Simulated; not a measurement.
All-electron atom: the cadmium ion Cd33+ in [He] 2s2 2p5.5 3s2 3p3 4p0.5 (fractional occupations, a model configuration). All-electron calculation, scalar-relativistic Kohn-Sham, BP86, spin-polarised, spherical densities, finite nucleus; open shells are filled with parallel spins first (spin-orbit coupling, left out, can overturn this in heavy ions); Fermi nuclear charge, rms radius 4.6087 fm. Program: a radial shooting solver on a logarithmic mesh with Libxc functionals.

Unscreened Slater integrals over Kohn-Sham orbitals (hartree). They are taken over the spin-up orbitals. Empty in this configuration: 3d.

F0(4p,4p): 1.5030
F2(4p,4p): 0.77583
F0(4p,3p): 1.8510
F2(4p,3p): 0.61583
G0(4p,3p): 0.16528
G2(4p,3p): 0.20006
F0(4p,3s): 1.8347
G1(4p,3s): 0.16679
F0(4p,2p): 2.1592
F2(4p,2p): 0.34045
G0(4p,2p): 0.11700
G2(4p,2p): 0.14105
F0(4p,3d): 1.8931
F2(4p,3d): 0.57141
G1(4p,3d): 0.18158
G3(4p,3d): 0.18677
F0(3p,3p): 2.9290
F2(3p,3p): 1.4743
F0(3p,3s): 2.8755
G1(3p,3s): 1.8591
F0(3p,2p): 3.8732
F2(3p,2p): 0.98678
G0(3p,2p): 0.39239
G2(3p,2p): 0.43292
F0(3p,3d): 3.0772
F2(3p,3d): 1.4814
G1(3p,3d): 1.5571
G3(3p,3d): 1.0510
F0(3s,3s): 2.8326
F0(3s,2p): 3.7108
G1(3s,2p): 0.38347
F0(3s,3d): 3.0171
G2(3s,3d): 1.1614
F0(2p,2p): 8.0882
F2(2p,2p): 3.8468
F0(2p,3d): 4.2070
F2(2p,3d): 1.2880
G1(2p,3d): 1.2093
G3(2p,3d): 0.69802
F0(3d,3d): 3.3326
F2(3d,3d): 1.7299
F4(3d,3d): 1.1209

Derived for the open shells (J is the average intra-shell exchange parameter used in DFT+U). 2p: J = F2/5 = 0.7694 hartree. 3p: J = F2/5 = 0.2949 hartree. 4p: J = F2/5 = 0.1552 hartree.

The calculation behind this took 0.15 s on one thread (processor not recorded).
